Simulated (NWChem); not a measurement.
```
             SMILES   formula       geometry optimised at
-  ----------------  --------  --------------------------
A     NC[Si](F)(F)F  CH4F3NSi               PBE0/def2-SVP
B       O=C=NB(O)Cl  CHBClNO2               PBE0/def2-SVP
C  [SiH3]O[SiH](N)N  Si2N2H8O  B3LYP/6-31G* (spherical d)
D             C=CBN    C2H6BN  B3LYP/6-31G* (spherical d)
```

Task: Rank by dipole moment, lowest first, as NWChem gives it at MN15/6-31G*. Flexible species stand in one conformer each, which need not be the lowest.

Result: A (1.17 D), C (1.44 D), D (1.78 D), B (2.30 D)
